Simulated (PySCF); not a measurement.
Highest harmonic wavenumber (cm⁻¹) of eight silicon and germanium compounds: PBE-D3(BJ) beside r2SCAN-D4, computed with PySCF for isolated molecules in the bases named; differences from unrounded values. The eight are the first of their class met in an unordered collection, after screening for sound electronic states; none was chosen by its value. Each level has its own optimised geometry.

```csv
molecule,basis,r2SCAN-D4,PBE-D3(BJ),difference
"C₂H₉ClOSi₂, SMILES CO[Si@H](Cl)[SiH2]C",def2-SVP,3151,___,___
"4,5-dihydro-1,3-oxazol-2-ylsilane (C3H7NOSi), SMILES [SiH3]C1=NCCO1",def2-SVP,3122,___,___
"C2H6GeO2, SMILES C=C[O][GeH2][OH]",def2-SVP,3845,3726,-119
"C2H12OSi3, SMILES CCO[SiH2][SiH2][SiH3]",def2-SVP,3147,3076,-71
"Si(H)(vinyl)(NH2)2 (C2H8N2Si), SMILES C=C[SiH](N)N",def2-SVP,3689,___,___
"BrH3OSeSi, SMILES Br[Se]O[SiH3]",def2-SVP,2265,2202,-64
"CH₅FN₂Si₂, SMILES [Si@@H]1(F)C=N[SiH2]N1",def2-SVP,3632,3557,-74
"H4OSe2Si, SMILES O[SiH]([SeH])[SeH]",def2-SVP,3858,3739,-119
```

**Question.** Some entries are withheld; supply them. (Estimate from the structure and the level; the computed values follow.)

**Answer.** 
- C₂H₉ClOSi₂, SMILES CO[Si@H](Cl)[SiH2]C, PBE-D3(BJ): 3087
- C₂H₉ClOSi₂, SMILES CO[Si@H](Cl)[SiH2]C, difference: -64
- 4,5-dihydro-1,3-oxazol-2-ylsilane (C3H7NOSi), SMILES [SiH3]C1=NCCO1, PBE-D3(BJ): 3045
- 4,5-dihydro-1,3-oxazol-2-ylsilane (C3H7NOSi), SMILES [SiH3]C1=NCCO1, difference: -76
- Si(H)(vinyl)(NH2)2 (C2H8N2Si), SMILES C=C[SiH](N)N, PBE-D3(BJ): 3588
- Si(H)(vinyl)(NH2)2 (C2H8N2Si), SMILES C=C[SiH](N)N, difference: -101

PBE-D3(BJ) lies below r2SCAN-D4 in 8 and above it in 0 of the eight; the mean signed difference is -86 and the largest -119 cm⁻¹.
